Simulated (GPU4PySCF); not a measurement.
C6HCuF6O3, SMILES [O+]#[C-]->[Cu]1[O]C(=CC(=[O]->1)C(F)(F)F)C(F)(F)F, multiplicity 1.

Geometry optimised at B3LYP-D3(BJ)/def2-TZVP. The multiplicity is an assumed one; other spin states were not compared. The isomer is the one that the SMILES or the coordinates give; other isomers of the formula were not compared. The values are those of a single conformer.

Two levels are set side by side: TDDFT-PBE/def2-SVPD (GPU4PySCF) and TDDFT-M06-2X/def2-SVPD (GPU4PySCF). Vertical, same geometry. The lowest singlet is HOMO→LUMO 100 % with PBE and HOMO−1→LUMO 93 % with the other functional; states are paired by order. Differences are taken from unrounded values.

| quantity | TDDFT-M06-2X |
|---|---|
| lowest singlet excitation (eV) | 3.85 |
| lowest triplet excitation (TDA) (eV) | 2.84 |
| first bright state (f over 0.05) (eV) | 4.61 |
| its oscillator strength | 0.24 |

Question: What does TDDFT-PBE give, and how far is it from TDDFT-M06-2X? (Estimate from the structure and the level; the computed values follow.)

Answer: 
```
quantity                               TDDFT-PBE  TDDFT-PBE minus TDDFT-M06-2X
-------------------------------------  ---------  ----------------------------
lowest singlet excitation (eV)              2.98                         -0.87
lowest triplet excitation (TDA) (eV)        2.76                         -0.08
first bright state (f over 0.05) (eV)       3.95                         -0.66
its oscillator strength                     0.12                         -0.13
```

A lower first singlet is the usual sign of a functional without exact exchange. Differences between two approximate levels are no errors against the true value.
